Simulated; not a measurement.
## Which is lower?

The two ends of one reaction step of CH7NOSi, closed shell (PBE0-D4/def2-TZVP).

A:

H1  (-0.824, -1.664, -0.259)
Si2  (0.361, -1.121, 0.442)
C3  (1.439, 0.123, -0.568)
H4  (2.509, 0.179, -0.247)
O5  (1.089, 0.787, -1.512)
H6  (-1.051, 1.170, -0.896)
N7  (-1.362, 0.955, 0.045)
H8  (0.133, -0.660, 1.832)
H9  (1.338, -2.256, 0.562)
H10  (-1.297, 1.804, 0.593)
H11  (-2.336, 0.684, 0.010)
(Å)

B:

```csv
atom,x (Å),y (Å),z (Å)
H1,-2.1575,0.0507,-0.2193
Si2,0.9696,-1.5114,0.4880
C3,1.4813,-0.1803,-0.5619
H4,2.4953,-0.2665,-0.9606
O5,0.8134,0.7831,-1.1695
H6,-0.1041,0.8655,-0.7783
N7,-1.6512,0.9085,-0.0331
H8,-0.2176,-1.2559,1.3515
H9,2.1328,-2.0467,1.2354
H10,-1.5254,0.9702,0.9706
H11,-2.2364,1.6828,-0.3227
```

Computed with an electronic-structure code (basis: def2-TZVPP); correlated methods freeze the cores. B3LYP uses VWN-RPA correlation.

(1) Which structure is lower at CCSD(T), and by how much? (An estimate is asked for; the value comes from the calculation.)

The T1 diagnostic stays at or below 0.018. The restricted Hartree–Fock reference is unstable towards an unrestricted one at one or more of these structures.

Answers

(1) The calculation gives: A, by 17.85 kcal/mol (electronic energy, against the other). By their contacts, A is a complex of CH₄OSi ([O][CH][SiH3]) + NH₃ and B is a complex of CH₄OSi ([OH][CH][SiH2]) + NH₃.

All methods give the same order:

```json
{"method": "SPW92", "E(B) − E(A) (kcal/mol)": "5.83"}
{"method": "PBE-D4", "E(B) − E(A) (kcal/mol)": "11.51"}
{"method": "BLYP-D4", "E(B) − E(A) (kcal/mol)": "14.41"}
{"method": "r2SCAN-D4", "E(B) − E(A) (kcal/mol)": "13.80"}
{"method": "B97M-V", "E(B) − E(A) (kcal/mol)": "15.34"}
{"method": "PBE0-D4", "E(B) − E(A) (kcal/mol)": "14.85"}
{"method": "B3LYP-D4", "E(B) − E(A) (kcal/mol)": "16.70"}
{"method": "r2SCAN0-D4", "E(B) − E(A) (kcal/mol)": "16.18"}
{"method": "BHLYP-D4", "E(B) − E(A) (kcal/mol)": "21.19"}
{"method": "CAM-B3LYP-D4", "E(B) − E(A) (kcal/mol)": "19.25"}
{"method": "wB97X-V", "E(B) − E(A) (kcal/mol)": "22.33"}
{"method": "wB97M-V", "E(B) − E(A) (kcal/mol)": "20.20"}
{"method": "B2PLYP", "E(B) − E(A) (kcal/mol)": "17.70"}
{"method": "PBE-QIDH", "E(B) − E(A) (kcal/mol)": "17.90"}
{"method": "RPA on PBE", "E(B) − E(A) (kcal/mol)": "18.10"}
{"method": "HF", "E(B) − E(A) (kcal/mol)": "30.64"}
{"method": "MP2", "E(B) − E(A) (kcal/mol)": "18.84"}
{"method": "CCSD", "E(B) − E(A) (kcal/mol)": "20.61"}
{"method": "CCSD(T)", "E(B) − E(A) (kcal/mol)": "17.85"}
```

Labels in which every atom is bracketed show which atoms are joined, not bond orders.

For scale, one of the runs: CCSD(T)/def2-TZVPP, 233 basis functions, launched by `dft run in.yaml --threads 4 --pin off --events-out ev --progress --plain --max-ram 9574MiB`. Hardware: 4 CPU threads of an Intel Xeon, shared host. Wall time 100 s; peak host memory 4.2 GiB.
